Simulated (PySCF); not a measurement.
PySCF input (HF/def2-TZVPD):

```python
from pyscf import gto, scf, dft

mol = gto.M(
    atom='''
    Rb   -0.00000000   -0.00000000   -2.05688587
    I     0.00000000    0.00000000    1.43593919
    ''',
    basis='def2-tzvpd',
    ecp='def2-tzvp',
    charge=-1,
    spin=1,
    symmetry='C2v',
    verbose=4,
)

mf = scf.UHF(mol).density_fit(auxbasis='def2-universal-jkfit')
mf.conv_tol = 1e-9
mf.max_cycle = 100
mf.max_memory = 1500
mf.kernel()
if not mf.converged:
    mf = mf.newton()
    mf.kernel(mf.make_rdm1())
mf.analyze()
```

Output:

```
PySCF version 2.14.0

[INPUT] verbose = 4
[INPUT] num. atoms = 2
[INPUT] num. electrons = 35
[INPUT] charge = -1
[INPUT] spin (= nelec alpha-beta = 2S) = 1
[INPUT] symmetry C2v subgroup None
[INPUT] Mole.unit = angstrom
[INPUT] Symbol           X                Y                Z      unit          X                Y                Z       unit  Magmom
[INPUT]  1 Rb     0.000000000000   0.000000000000  -2.056885870000 AA    0.000000000000   0.000000000000  -3.886950963788 Bohr   0.0
[INPUT]  2 I      0.000000000000   0.000000000000   1.435939190000 AA    0.000000000000   0.000000000000   2.713531800630 Bohr   0.0

nuclear repulsion = 34.0884156554351
point group symmetry = Coov, use subgroup C2v
symmetry origin: [ 0.00000000e+00  0.00000000e+00 -2.51963475e-09]
symmetry axis x: [1. 0. 0.]
symmetry axis y: [0. 1. 0.]
symmetry axis z: [0. 0. 1.]
num. orbitals of irrep A1 = 41
num. orbitals of irrep A2 = 9
num. orbitals of irrep B1 = 21
num. orbitals of irrep B2 = 21
number of shells = 32
number of NR pGTOs = 147
number of NR cGTOs = 92
basis = def2-tzvpd
ecp = def2-tzvp

******** <class 'pyscf.df.df_jk.DFSymAdaptedUHF'> ********
method = DFSymAdaptedUHF
initial guess = minao
damping factor = 0
level_shift factor = 0
DIIS = <class 'pyscf.scf.diis.CDIIS'>
diis_start_cycle = 1
diis_space = 8
diis_damp = 0
SCF conv_tol = 1e-09
SCF conv_tol_grad = None
SCF max_cycles = 100
direct_scf = False
number electrons alpha = 18  beta = 17
Freeze 0 electrons in irreps []
    35 free electrons in irreps A1 A2 B1 B2
Set gradient conv threshold to 3.16228e-05
******** <class 'pyscf.df.df.DF'> ********
auxbasis = def2-universal-jkfit
init E= -274.392345376286
alpha HOMO (A1) = -0.383353541723789  LUMO (B2) = -0.329924883790809
beta  HOMO (A1) = -1.16601159335592  LUMO (A1) = -0.383353541723789

WARN: HOMO -0.383353541723789 >= LUMO -0.383353541723789

WARN: alpha-A1 HOMO -0.383353541723789 > system LUMO -0.383353541723789

WARN: beta-A1 LUMO -0.383353541723789 < system HOMO -0.383353541723789

cycle= 1 E= -319.209572242598  delta_E= -44.8  |g|= 2.03  |ddm|= 13.8
alpha HOMO (B2) = 0.0886917044145719  LUMO (A1) = 0.113449714315603
[...]
beta  HOMO (B2) = -0.179955208503646  LUMO (A1) = 0.105227412240168
  HOMO = -0.025489153558  LUMO = 0.100971643447  gap/eV = 3.44117
Extra cycle  E= -320.579137422466  delta_E= -8.63e-11  |g|= 2.67e-06  |ddm|= 7.54e-05
converged SCF energy = -320.579137422466  <S^2> = 0.75013937  2S+1 = 2.0001394
**** SCF Summaries ****
Total Energy =                        -320.579137422466033
Nuclear Repulsion Energy =              34.088415655435092
One-electron Energy =                 -632.005773204396519
Two-electron Energy =                  277.338220126495401
Two-electron Coulomb Energy =          302.121112258522658
DFT Exchange-Correlation Energy =      -24.782892132027257
HOMO-LUMO gap [eV] =                     3.441173563698477
Wave-function symmetry = A1
alpha occupancy for each irrep:     A1   A2   B1   B2
                                     9    1    4    4
beta  occupancy for each irrep:     A1   A2   B1   B2
                                     8    1    4    4
**** MO energy ****
alpha MO #1 (A1 #1), energy= -7.51761723941328 occ= 1
alpha MO #2 (A1 #2), energy= -5.36601997894197 occ= 1
alpha MO #3 (B1 #1), energy= -5.36572936001406 occ= 1
alpha MO #4 (B2 #1), energy= -5.36572936001405 occ= 1
alpha MO #5 (A1 #3), energy= -2.06002677485165 occ= 1
alpha MO #6 (B1 #2), energy= -2.05985605027845 occ= 1
alpha MO #7 (B2 #2), energy= -2.05985605027846 occ= 1
alpha MO #8 (A1 #4), energy= -2.05956074219554 occ= 1
alpha MO #9 (A2 #1), energy= -2.05956074219552 occ= 1
alpha MO #10 (A1 #5), energy= -1.45746607682949 occ= 1
alpha MO #11 (A1 #6), energy= -0.692789600334263 occ= 1
alpha MO #12 (B1 #3), energy= -0.691355197039633 occ= 1
alpha MO #13 (B2 #3), energy= -0.691355197039631 occ= 1
alpha MO #14 (A1 #7), energy= -0.659130912584097 occ= 1
alpha MO #15 (A1 #8), energy= -0.189556130078582 occ= 1
alpha MO #16 (B1 #4), energy= -0.179949284105133 occ= 1
alpha MO #17 (B2 #4), energy= -0.179949284105133 occ= 1
alpha MO #18 (A1 #9), energy= -0.0254891535580315 occ= 1
alpha MO #19 (B1 #5), energy= 0.100971643446916 occ= 0
alpha MO #20 (B2 #5), energy= 0.100971643446918 occ= 0
alpha MO #21 (A1 #10), energy= 0.104956618251423 occ= 0
alpha MO #22 (A1 #11), energy= 0.112308181138897 occ= 0
alpha MO #23 (A2 #2), energy= 0.112308181138907 occ= 0
alpha MO #24 (B1 #6), energy= 0.119137887597248 occ= 0
alpha MO #25 (B2 #6), energy= 0.11913788759725 occ= 0
alpha MO #26 (A1 #12), energy= 0.136014524659544 occ= 0
alpha MO #27 (A1 #13), energy= 0.155017859805613 occ= 0
alpha MO #28 (A1 #14), energy= 0.176722383095828 occ= 0
alpha MO #29 (B1 #7), energy= 0.187802928382489 occ= 0
alpha MO #30 (B2 #7), energy= 0.18780292838249 occ= 0
alpha MO #31 (B1 #8), energy= 0.21408665167835 occ= 0
alpha MO #32 (B2 #8), energy= 0.21408665167836 occ= 0
alpha MO #33 (A1 #15), energy= 0.223750603538924 occ= 0
alpha MO #34 (A1 #16), energy= 0.226973670990645 occ= 0
alpha MO #35 (A2 #3), energy= 0.226973670990652 occ= 0
alpha MO #36 (B1 #9), energy= 0.248722500282068 occ= 0
alpha MO #37 (B2 #9), energy= 0.24872250028207 occ= 0
alpha MO #38 (A1 #17), energy= 0.302222597047638 occ= 0
alpha MO #39 (A1 #18), energy= 0.319483134131896 occ= 0
alpha MO #40 (A2 #4), energy= 0.319483134131897 occ= 0
alpha MO #41 (A1 #19), energy= 0.338346212203281 occ= 0
alpha MO #42 (A1 #20), energy= 0.359583448471533 occ= 0
alpha MO #43 (B1 #10), energy= 0.363714377212981 occ= 0
alpha MO #44 (B2 #10), energy= 0.363714377212973 occ= 0
alpha MO #45 (B1 #11), energy= 0.535384344297257 occ= 0
alpha MO #46 (B2 #11), energy= 0.535384344297254 occ= 0
alpha MO #47 (A1 #21), energy= 0.554408488993285 occ= 0
alpha MO #48 (A1 #22), energy= 0.592908141138192 occ= 0
alpha MO #49 (A2 #5), energy= 0.592908141138198 occ= 0
alpha MO #50 (B1 #12), energy= 0.602060191538392 occ= 0
alpha MO #51 (B2 #12), energy= 0.602060191538393 occ= 0
alpha MO #52 (A1 #23), energy= 0.674469517676966 occ= 0
alpha MO #53 (A2 #6), energy= 0.674469517677003 occ= 0
alpha MO #54 (A1 #24), energy= 0.684926472197999 occ= 0
alpha MO #55 (B1 #13), energy= 0.696833311499212 occ= 0
alpha MO #56 (B2 #13), energy= 0.69683331149921 occ= 0
alpha MO #57 (A1 #25), energy= 0.716833799015806 occ= 0
alpha MO #58 (B1 #14), energy= 0.828009356176293 occ= 0
alpha MO #59 (B2 #14), energy= 0.82800935617629 occ= 0
alpha MO #60 (A1 #26), energy= 0.897253830384328 occ= 0
alpha MO #61 (A1 #27), energy= 0.982414140304902 occ= 0
alpha MO #62 (A1 #28), energy= 1.04206158454586 occ= 0
alpha MO #63 (A1 #29), energy= 1.33274720367388 occ= 0
alpha MO #64 (A2 #7), energy= 1.33274720367389 occ= 0
alpha MO #65 (B1 #15), energy= 1.3343597334103 occ= 0
alpha MO #66 (B2 #15), energy= 1.3343597334103 occ= 0
alpha MO #67 (B1 #16), energy= 1.33478545406481 occ= 0
alpha MO #68 (B2 #16), energy= 1.33478545406481 occ= 0
alpha MO #69 (A1 #30), energy= 1.37591648519919 occ= 0
alpha MO #70 (B1 #17), energy= 1.67366270920249 occ= 0
alpha MO #71 (B2 #17), energy= 1.67366270920251 occ= 0
alpha MO #72 (A1 #31), energy= 1.78241766844657 occ= 0
alpha MO #73 (A1 #32), energy= 1.98149094922333 occ= 0
alpha MO #74 (A2 #8), energy= 1.98149094922335 occ= 0
alpha MO #75 (B1 #18), energy= 2.0043826664994 occ= 0
alpha MO #76 (B2 #18), energy= 2.0043826664994 occ= 0
alpha MO #77 (A1 #33), energy= 2.04605586236014 occ= 0
alpha MO #78 (A1 #34), energy= 3.69619243170477 occ= 0
alpha MO #79 (A2 #9), energy= 3.69619243170477 occ= 0
alpha MO #80 (B1 #19), energy= 3.69657634120353 occ= 0
alpha MO #81 (B2 #19), energy= 3.69657634120353 occ= 0
alpha MO #82 (B1 #20), energy= 3.69726942880779 occ= 0
alpha MO #83 (B2 #20), energy= 3.69726942880779 occ= 0
alpha MO #84 (A1 #35), energy= 3.70961513105707 occ= 0
alpha MO #85 (A1 #36), energy= 4.95327520374406 occ= 0
alpha MO #86 (A1 #37), energy= 13.2836200239854 occ= 0
alpha MO #87 (B1 #21), energy= 35.4622817962445 occ= 0
alpha MO #88 (B2 #21), energy= 35.4622817962443 occ= 0
alpha MO #89 (A1 #38), energy= 35.5424587895278 occ= 0
alpha MO #90 (A1 #39), energy= 39.5643318352416 occ= 0
alpha MO #91 (A1 #40), energy= 43.7330651346326 occ= 0
alpha MO #92 (A1 #41), energy= 118.909108353316 occ= 0
beta  MO #1 (A1 #1), energy= -7.51756020017275 occ= 1
beta  MO #2 (A1 #2), energy= -5.3658984655065 occ= 1
beta  MO #3 (B1 #1), energy= -5.36572213665963 occ= 1
beta  MO #4 (B2 #1), energy= -5.36572213665963 occ= 1
beta  MO #5 (A1 #3), energy= -2.05995526788374 occ= 1
beta  MO #6 (B1 #2), energy= -2.05980155318098 occ= 1
beta  MO #7 (B2 #2), energy= -2.05980155318099 occ= 1
beta  MO #8 (A1 #4), energy= -2.05955579761124 occ= 1
beta  MO #9 (A2 #1), energy= -2.05955579761122 occ= 1
beta  MO #10 (A1 #5), energy= -1.45558892350933 occ= 1
```
